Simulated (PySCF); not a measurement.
# Magnetisability: SMILES FPBr, BrFHP

Geometry:
```tsv
atom	x (Å)	y (Å)	z (Å)
F1	-1.074	-0.978	0.050
P2	-0.154	0.227	0.633
Br3	1.756	-0.338	-0.287
H4	-0.519	1.094	-0.420
```

Method used: GIAO PBE/aug-pcSseg-1 magnetisability, rotational g tensor and spin-rotation constants, non-relativistic, gas phase in PySCF. Geometry: GFN2-xTB.

The calculation is non-relativistic, which matters for the atoms heavier than Zn.

How diamagnetic is it, and how anisotropic?

Isotropic -785 × 10⁻³⁰ J/T², or -47.3 × 10⁻⁶ cm³/mol; principal values -871, -785, -700 × 10⁻³⁰ J/T², anisotropy 149 × 10⁻³⁰ J/T² (root of half the summed squared differences of the principal values). The susceptibility is in cgs units.

Split it along the inertial axes a, b, c into diamagnetic and paramagnetic parts about the centre of mass, with the quadrupole moment.


| axis | χ (10⁻⁶ cm³/mol) | diamagnetic (10⁻⁶ cm³/mol) | paramagnetic (10⁻⁶ cm³/mol) | summed x² of all electrons (Å²) | quadrupole Θ (D Å) |
| --- | --- | --- | --- | --- | --- |
| a | -48.5 | -127.2 | 78.8 | 91.5 | +0.54 |
| b | -50.7 | -428.8 | 378.1 | 20.4 | -0.55 |
| c | -42.7 | -475.1 | 432.4 | 9.5 | +0.02 |

Anisotropies 2χaa − χbb − χcc = -3.5 and 2χbb − χaa − χcc = -10.3 × 10⁻⁶ cm³/mol. Θ is traceless in Buckingham's convention.

And the rotational g tensor?


```csv
axis,rotational constant (GHz),g,nuclear part,electronic part
a,18.2244,-0.1458,0.5285,-0.6743
b,2.7953,-0.0185,0.4779,-0.4965
c,2.4690,-0.0261,0.4754,-0.5015
```
Asymmetric top; isotopes 79Br, 19F, 1H, 31P; no vibrational averaging.

The PySCF run behind this (4 atoms in its input) needed 8 s (wall time) on one thread of Arm Neoverse V2, with a peak memory of 0.47 GiB. The host was shared, so the time is rough.
